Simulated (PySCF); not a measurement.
CH₃Si, charge +1, singlet, at a GFN2-xTB geometry (a state made from the parent by changing its charge); HF/aug-cc-pVDZ (PySCF).

The PySCF input:
```python
from pyscf import gto, scf

mol = gto.M(
    atom='''
C    -1.137161    0.138299    0.008038
Si    0.586171   -0.071289   -0.004144
H    -1.813046   -0.696592    0.176578
H    -1.595521    1.111135   -0.152483
H     2.025143   -0.246294   -0.014316
''',
    basis='aug-cc-pvdz',
    charge=1,
    spin=0,
    verbose=4,
)

mf = scf.RHF(mol)
mf.kernel()
```

Output, abridged:

```
PySCF version 2.14.0

[INPUT] verbose = 4
[INPUT] num. atoms = 5
[INPUT] num. electrons = 22
[INPUT] charge = 1
[INPUT] spin (= nelec alpha-beta = 2S) = 0
[INPUT] symmetry False subgroup None
[INPUT] Mole.unit = angstrom
[INPUT] Symbol           X                Y                Z      unit          X                Y                Z       unit  Magmom
[INPUT]  1 C     -1.137161000000   0.138299000000   0.008038000000 AA   -2.148922849537   0.261347233301   0.015189618589 Bohr   0.0
[INPUT]  2 Si     0.586171000000  -0.071289000000  -0.004144000000 AA    1.107702652162  -0.134716685694  -0.007831025060 Bohr   0.0
[INPUT]  3 H     -1.813046000000  -0.696592000000   0.176578000000 AA   -3.426160391238  -1.316368100563   0.333684059623 Bohr   0.0
[INPUT]  4 H     -1.595521000000   1.111135000000  -0.152483000000 AA   -3.015097715992   2.099740837419  -0.288151108652 Bohr   0.0
[INPUT]  5 H      2.025143000000  -0.246294000000  -0.014316000000 AA    3.826965633080  -0.465428206124  -0.027053319199 Bohr   0.0

nuclear repulsion = 44.0715948090023
number of shells = 31
number of NR pGTOs = 118
number of NR cGTOs = 77
basis = aug-cc-pvdz
ecp = {}

******** <class 'pyscf.scf.hf.RHF'> ********
method = RHF
initial guess = minao
damping factor = 0
level_shift factor = 0
DIIS = <class 'pyscf.scf.diis.CDIIS'>
diis_start_cycle = 1
diis_space = 8
diis_damp = 0
SCF conv_tol = 1e-09
SCF conv_tol_grad = None
SCF max_cycles = 50
direct_scf = True
direct_scf_tol = 1e-13
Set gradient conv threshold to 3.16228e-05
Initial guess from minao.
init E= -328.390607749657
  HOMO = -0.214779153538401  LUMO = -0.0590903182064841  gap/eV = 4.23651
cycle= 1 E= -328.081058419941  delta_E= 0.31  |g|= 0.336  |ddm|= 2.25
  HOMO = -0.586323786357776  LUMO = -0.287332269879621  gap/eV = 8.13597
cycle= 2 E= -328.138168219968  delta_E= -0.0571  |g|= 0.122  |ddm|= 0.574
  HOMO = -0.572849273080334  LUMO = -0.229254404991782  gap/eV = 9.34969
cycle= 3 E= -328.143890829388  delta_E= -0.00572  |g|= 0.0546  |ddm|= 0.211
  HOMO = -0.558315475407571  LUMO = -0.223594109205719  gap/eV = 9.10823
cycle= 4 E= -328.145434320282  delta_E= -0.00154  |g|= 0.0209  |ddm|= 0.0787
  HOMO = -0.561320816587207  LUMO = -0.223864894413187  gap/eV = 9.18264
cycle= 5 E= -328.145747840968  delta_E= -0.000314  |g|= 0.00798  |ddm|= 0.0339
  HOMO = -0.560730326346348  LUMO = -0.223266839305457  gap/eV = 9.18285
cycle= 6 E= -328.145837118979  delta_E= -8.93e-05  |g|= 0.00348  |ddm|= 0.0218
  HOMO = -0.560650858038795  LUMO = -0.222728966072005  gap/eV = 9.19532
cycle= 7 E= -328.145854406838  delta_E= -1.73e-05  |g|= 0.000585  |ddm|= 0.0131
  HOMO = -0.560506513448471  LUMO = -0.222637218362436  gap/eV = 9.19389
cycle= 8 E= -328.145854947239  delta_E= -5.4e-07  |g|= 0.000111  |ddm|= 0.00246
  HOMO = -0.560495296127951  LUMO = -0.22263900601342  gap/eV = 9.19354
cycle= 9 E= -328.145854961639  delta_E= -1.44e-08  |g|= 1.67e-05  |ddm|= 0.000318
  HOMO = -0.560495606678882  LUMO = -0.222640001982649  gap/eV = 9.19352
cycle= 10 E= -328.145854961886  delta_E= -2.46e-10  |g|= 1.98e-06  |ddm|= 5.32e-05
  HOMO = -0.560495499495548  LUMO = -0.222639918852336  gap/eV = 9.19352
Extra cycle  E= -328.145854961889  delta_E= -2.96e-12  |g|= 7.19e-07  |ddm|= 4.36e-06
converged SCF energy = -328.145854961889
```
